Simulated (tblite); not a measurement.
C6H11N (charge +1 and doublet state).
SMILES with atom numbers: `[H]/[N:7]=[C:5](/[CH+:4][C:2]([CH3:1])[CH3:3])[CH3:6]` (hydrogens: H8, H9, H10 on C1; H11, H12, H13 on C3; H14 on C4; H15, H16, H17 on C6; H18 on N7)

The geometry is computed with GFN2-xTB (gas phase). This method treats the open shell by occupation alone, without spin polarisation.

(1) List the bond lengths, angles and torsions at this level.

## Answers

(1) 
| bond | length (bohr) |
| --- | --- |
| C1–C2 | 2.776 |
| C2–C3 | 2.810 |
| C2–C4 | 2.561 |
| C4–C5 | 2.725 |
| C5–C6 | 2.828 |
| C5=N7 | 2.394 |
| C1–H8, C1–H10 | 2.058 |
| C1–H9 | 2.158 |
| C3–H11, C3–H12, C3–H13 | 2.057 |
| C4–H14 | 2.037 |
| C6–H15, C6–H16, C6–H17 | 2.057 |
| N7–H18 | 1.907 |

Bonds in one row agree within 0.02 bohr and their mean is given. A selection of angles:
| angle | degrees |
| --- | --- |
| C2–C1–H8 | 113.7 |
| C2–C1–H9 | 105.4 |
| C2–C1–H10 | 112.3 |
| H8–C1–H9 | 110.4 |
| H9–C1–H10 | 104.6 |
| C1–C2–C3 | 117.4 |
| C1–C2–C4 | 121.1 |
| C3–C2–C4 | 121.4 |
| C2–C3–H11 | 110.0 |
| C2–C3–H12 | 111.7 |
| H11–C3–H12 | 108.9 |
| H11–C3–H13 | 106.8 |
| C2–C4–C5 | 122.2 |
| C2–C4–H14 | 120.8 |
| C5–C4–H14 | 117.0 |
| C4–C5–C6 | 116.8 |
| C4–C5–N7 | 120.8 |
| C6–C5–N7 | 122.4 |
| C5–C6–H15 | 109.3 |
| C5–C6–H16 | 111.9 |
| H15–C6–H16 | 109.6 |
| H15–C6–H17 | 108.0 |
| C5–N7–H18 | 126.7 |

Dihedral angles: C1–C2–C4–C5 5° (synperiplanar); C2–C4–C5–C6 -175° (antiperiplanar); H18–N7–C5–C4 -175° (antiperiplanar). The mirror-image conformer, all signs reversed, is as good.

C2 (carbon bonded to 3 C) is planar (angles 121.4°, 121.1° and 117.4°, sum 359.9°, 0.02 Å off the plane of its three neighbours). The 5 C–C bonds span 1.355 Å (C2–C4, drawn single) to 1.497 Å (C5–C6, drawn single), a spread of 0.142 Å. Of the pairs four or more bonds apart, N7···H9 is among the closest relative to their van der Waals radii: 1.59 Å, 58 % of the sum of Bondi's values. C4 (carbon bonded to 2 C and H) is planar (angles 122.2°, 120.8° and 117.0°, sum 360.0°, 0.01 Å off the plane of its three neighbours). C5 (carbon bonded to 2 C and N) is planar (angles 122.4°, 120.8° and 116.8°, sum 360.0°, 0.01 Å off the plane of its three neighbours).

Point group: C1 (no symmetry element, even within 0.4 Å). Its GFN2-xTB frequencies are all real (lowest 84 cm⁻¹). 2 starts were optimised and ended at 0.00 and 0.08 kcal/mol (GFN2-xTB); the lowest of these is shown.

Wall-clock times with 18 atoms in the input: GFN2-xTB harmonic vibrations run, 0.43 s; GFN2-xTB geometry optimisation, 1 s. They ran on one thread of Arm Neoverse V2. The times give a sense of scale, and aren't a controlled comparison. The hosts were shared with other jobs, which can slow a run.
